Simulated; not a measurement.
The numbers below are computed, except where a source is named.
Cm III, 94 electrons, occupied as [Rn] 5f8 (the NIST ground configuration). Level of theory: scalar-relativistic Kohn-Sham, PBEsol, spin-polarised, spherical densities, finite nucleus; open shells are filled with parallel spins first (spin-orbit coupling, left out, can overturn this in heavy ions); Fermi nuclear charge, rms radius 5.8153 fm (a radial shooting solver on a logarithmic mesh with Libxc functionals).

Radial electron density D(r) = 4 pi r^2 rho(r):

r (bohr)   D(r) (e/bohr)   spin D(r)
0.0009396          25.56  -0.0000470
0.001263           36.71  -0.0000665
0.001698           51.52  -0.0000912
0.002283           70.14   -0.000120
0.003046           91.14   -0.000150
0.004095           113.3   -0.000176
0.005505           131.5   -0.000191
0.007401           140.4   -0.000196
0.009872           137.1   -0.000219
0.01327            126.5   -0.000344
0.01784            124.1   -0.000725
0.0238             144.4    -0.00151
0.032              179.2    -0.00277
0.04302            189.5    -0.00345
0.05784            162.5     0.00460
0.07714            154.3      0.0575
0.1037             182.9       0.263
0.1394             162.9       0.744
0.1875             117.1        1.32
0.2501             132.9        1.26
0.3362             114.1       0.320
0.452              57.74       0.189
0.6077             45.20        2.57
0.8105             35.15        5.24
1.09               20.11        5.25
1.465              12.12        3.15
1.954              5.785        1.24
2.627              1.540       0.306
3.532             0.2100      0.0494
4.749            0.01461     0.00477

D(r) has 4 maxima, at r = 0.00789, 0.0397, 0.111, 0.273 bohr, and minima at 0.0161, 0.0701, 0.195 bohr, inside which lie 1.82, 10.76, 30.11 electrons.

Cost: the run behind this took 0.37 s of wall time on one thread (processor not recorded).
